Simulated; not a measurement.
Candidate structures and what became of them. Ru(O)4, drawn as [O]=[Ru](=[O])(=[O])=[O]. Multiplicity 1 throughout.

Atoms are numbered as in this geometry, which each start damages in one way:

```xyz
5

Ru     0.0004     0.0000    -0.0001
O      1.1278     0.6463    -0.9400
O      0.6994    -0.8173     1.1897
O     -0.9130    -0.9925    -0.8675
O     -0.9146     1.1635     0.6179
```
Charge 0, spin multiplicity 1.

Method: PBE0/def2-TZVP with def2 ECPs, restricted as run.

```csv
,start,first stationary point,final structure,point group,ΔE (kcal/mol)
A,bond Ru1-O4 stretched by 0.9 A,minimum,same bonds,Td,0.0
B,positions of Ru1 and O5 exchanged,minimum,"lost Ru–O; formed O–O (bonds: 1 O–O, 3 O–Ru)",Cs,59.7
C,"every atom displaced at random, sigma 0.20 A",minimum,same bonds,Td,0.0
D,"every atom displaced at random, sigma 0.10 A",minimum,same bonds,Td,0.0
E,all coordinates scaled by 0.88,minimum,same bonds,Td,0.0
F,all coordinates scaled by 1.25,minimum,same bonds,Td,0.0
G,positions of Ru1 and O4 exchanged,minimum,"lost Ru–O; formed O–O (bonds: 1 O–O, 3 O–Ru)",Cs,59.7
```

ΔE is the electronic energy of the final structure above the lowest one found. Bonds are judged by distance (1.2 times the sum of covalent radii, 1.32 for bridging hydrogen, 1.5 where pieces are held stiffly; atoms across a flat four-ring of two O, N, S or halogen bridges, and doubly bridged s-block atoms, are not joined). These are local relaxations, not a global search.
B, G: The multiplicity was held at 1; other spin states were not compared, and one may lie lower.
